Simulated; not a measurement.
Species: C₂H₂O, charge 0, singlet. C2H2O (SMILES C#CO).
B3LYP-D3(BJ)/def2-TZVP minimum from the program:
```xyz
5

C      1.3080    -0.1153    -0.1364
C      0.1216    -0.0059    -0.0156
O     -1.1689     0.1846     0.0722
H      2.3584    -0.2191    -0.2392
H     -1.5848    -0.5301     0.5735
```
Charge 0, spin multiplicity 1.

Total energies in hartree. UHF or UKS for unpaired electrons; spin-orbit terms are left out. Cores are frozen in correlated methods. No relativity. For partners of very few electrons the exact lower level stands in for a higher one.

| species | HF/cc-pVTZ | CCSD(T)/cc-pVTZ | HF/cc-pVQZ | CCSD(T)/cc-pVQZ | CCSDT(Q)/cc-pVTZ |
|---|---|---|---|---|---|
| 1: C2H2O (SMILES OC#C) | -151.72785 | -152.30357 | -151.73904 | -152.34972 | -152.30516 |
| 2: C (triplet) | -37.69157 | -37.78076 | -37.69331 | -37.78654 | -37.78126 |
| 3: O (triplet) | -74.81176 | -74.97396 | -74.81729 | -74.99357 | -74.97430 |
| 4: H (doublet) | -0.49981 | -0.49981 | -0.49995 | -0.49995 | -0.49981 |

### Question
Work out the enthalpy of formation at 298 K (by atomisation, with harmonic B3LYP-D3(BJ) thermal terms and the atoms' measured values of the G2/97 table; no spin-orbit terms) in kcal/mol: take Hartree-Fock from cc-pVQZ, extrapolate the CCSD(T) correlation energy as X^-3 (X = 3, 4), and add CCSDT(Q) - CCSD(T) in cc-pVTZ. The further terms named in the bracket sum to +0.83098 hartree. 1 hartree = 627.51 kcal/mol.

### Answer

Species 1: correlation (64·(-0.61068) - 27·(-0.57572))/37 = -0.63619; step -0.00159; E1 = -151.73904 + (-0.63619) + (-0.00159) = -152.37682
Species 2: correlation (64·(-0.09323) - 27·(-0.08919))/37 = -0.09618; step -0.00050; E2 = -37.69331 + (-0.09618) + (-0.00050) = -37.78999
Species 3: correlation (64·(-0.17628) - 27·(-0.16220))/37 = -0.18655; step -0.00034; E3 = -74.81729 + (-0.18655) + (-0.00034) = -75.00418
Species 4: correlation (64·(0.00000) - 27·(0.00000))/37 = 0.00000; step +0.00000; E4 = -0.49995 + (0.00000) + (+0.00000) = -0.49995
+1·E1 -2·E2 -1·E3 -2·E4 +0.83098 = 0.03822 hartree = 24.0 kcal/mol. Measured: 22.2 kcal/mol, 92.7 kJ/mol (Active Thermochemical Tables 1.112 (ions: stationary electron), as tabulated in the package chemicals); atomic spin-orbit terms, which the calculations lack, would raise the computed values. The composite differs from it by +1.8 kcal/mol; core, relativistic and spin-orbit terms are not in it.
